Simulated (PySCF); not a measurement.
Al(Cl)2(Me)(OH2) (CH5AlCl2O), SMILES O.[CH3][Al]([Cl])[Cl] (of its parts, which are bonded in the computed structure), neutral, multiplicity 1. Coordinates come from a ωB97X-D3(BJ)/def2-SVP optimisation. The structure was generated by enumeration; whether it is a known compound was not checked.

Level of theory: ωB97X-D3(BJ)/def2-SVP (PySCF).

Harmonic wavenumbers (cm⁻¹): 86, 123, 136, 157, 173, 199, 257, 420, 431, 520, 570, 653, 672, 717, 743, 1241, 1436, 1439, 1607, 3059, 3156, 3161, 3763, 3849. Rotational constants (GHz): 2.410, 1.621, 1.407; symmetry number 1.

Q: Work out the zero-point energy and the ideal-gas rigid-rotor harmonic-oscillator thermochemistry at 298.15 K and 1 atm.

A: ZPE = ½ Σ hcν = ½ × 28570 cm⁻¹ = 170.89 kJ/mol. H − E(el) = 196.14 kJ/mol. Entropy in J/(mol K): translation 169.54, rotation 119.08, vibration 94.77, total 383.39. G − E(el) = 81.83 kJ/mol. Cp = 125.59 J/(mol K). Modes under 150 cm⁻¹ make the vibrational entropy uncertain.
